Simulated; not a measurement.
Reactions of `[CH3][Ga]([CH3])[O][SiH3]`.

Isolated molecules relaxed with PBE0-D4/def2-TZVP; ΔE leaves out vibrations. CBS: MP2 limit from def2 TZ/QZ plus the TZ coupled-cluster correction, frozen cores. This one scheme is used for every species. DFT in def2-TZVPP. Open shells (•) are unrestricted, without spin–orbit coupling. def2 core potentials past Kr. For Ga, In, Se outer-core shells are correlated without core-valence functions, which leaves a few kJ/mol of doubt a bond. Scalar relativity is left out up to krypton. Each species was taken in one conformer, which may not be the lowest.

```json
{"reaction": "`[CH3][Ga]([CH3])[O][SiH3]` + `CN(C)N` → `CN(C)[NH][Ga]([CH3])[CH3]` + `O[SiH3]`", "ωB97X-V (kcal/mol)": "10.4", "PBE0-D4 (kcal/mol)": "9.5", "CCSD(T)/CBS(def2) (kcal/mol)": "9.1"}
{"reaction": "`[CH3][Ga]([CH3])[O][SiH3]` + H₂Se → `[CH3][Ga]([CH3])[SeH]` + `O[SiH3]`", "ωB97X-V (kcal/mol)": "-5.3", "PBE0-D4 (kcal/mol)": "-8.0", "CCSD(T)/CBS(def2) (kcal/mol)": "-6.3"}
{"reaction": "`[CH3][Ga]([CH3])[O][SiH3]` + H–F → `[CH3][Ga]([CH3])[F]` + `O[SiH3]`", "ωB97X-V (kcal/mol)": "-5.3", "PBE0-D4 (kcal/mol)": "-4.1", "CCSD(T)/CBS(def2) (kcal/mol)": "-2.5"}
{"reaction": "`[CH3][Ga]([CH3])[O][SiH3]` + `[OH][In]([OH])[Cl]` → `[OH][In]([Cl])[O][SiH3]` + `[CH3][Ga]([CH3])[OH]`", "ωB97X-V (kcal/mol)": "1.9", "PBE0-D4 (kcal/mol)": "2.3", "CCSD(T)/CBS(def2) (kcal/mol)": "1.2"}
{"reaction": "`[CH3][Ga]([CH3])[O][SiH3]` → `[CH3][Ga]([CH3])[O]`• + `[SiH3]`•", "ωB97X-V (kcal/mol)": "127.5", "PBE0-D4 (kcal/mol)": "122.7", "CCSD(T)/CBS(def2) (kcal/mol)": "131.0"}
```

Largest T1 diagnostic: 0.016, for `[OH][In]([OH])[Cl]`.

Wall-clock times of runs on species here (2 to 20 atoms): PBE0-D4/def2-TZVPP single point (13 runs), 0.15 to 21 s each on 2 to 4 threads, plus one NVIDIA H100 GPU for 2 of the runs; PBE0-D4/def2-TZVP vibrational analysis (9 runs), 1.2 s to 4.5 min each on 2 to 4 threads, plus one NVIDIA H100 GPU for one of the runs. They ran on various AMD EPYC and Arm Neoverse processors (where recorded). Some hosts and some GPUs were shared, so the times are rough. The program was a development build.
